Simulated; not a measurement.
Basis sets compared for Hg₃O₂. Total charge 0; singlet. Geometry PBE-D4/def2-SVP. The program on 4 threads of Intel Xeon on a shared host; times are rough, and most runs start from earlier orbitals.

```xyz
5

Hg    2.959    0.810    1.761
Hg   -0.077   -0.504    0.087
Hg   -2.685    1.002   -2.074
O    -1.709   -0.599   -0.981
O     1.511   -0.709    1.207
```

In the def2 sets Hg takes a core potential; there is no spin–orbit coupling. The restricted singlet is unstable towards broken spin symmetry in Hartree–Fock (as tested in another run); at PBE-D4/def2-SVP, PBE-D4/def2-TZVP, PBE0-D4/def2-SVP, PBE0-D4/def2-TZVP this wasn't settled. Another isomer (singlet) lies 0.92 eV lower at PBE0-D4/def2-TZVP; other spin states weren't run for this one.

Binding counts from free atoms (Hg singlet, O triplet) in the same basis, without a counterpoise term.

| level | functions | energy (Eh) | HOMO (eV) | LUMO (eV) | binding per atom (eV) | wall time |
| --- | --- | --- | --- | --- | --- | --- |
| PBE-D4/def2-SVP | 124 | -610.6539 | -5.63 | -5.14 | 0.92 | 4.2 s |
| PBE0-D4/def2-SVP | 124 | -610.4786 | -5.96 | -4.78 | 0.54 | 8 s |

(1) Estimate the rows for PBE-D4/def2-TZVP (with forces), PBE0-D4/def2-TZVP.

## Answers

(1) 
| level | functions | energy (Eh) | HOMO (eV) | LUMO (eV) | binding per atom (eV) | wall time |
| --- | --- | --- | --- | --- | --- | --- |
| PBE-D4/def2-TZVP (with forces) | 191 | -610.8653 | -5.70 | -5.22 | 0.96 | 7.5 s |
| PBE0-D4/def2-TZVP | 191 | -610.6899 | -6.02 | -4.86 | 0.59 | 9.5 s |
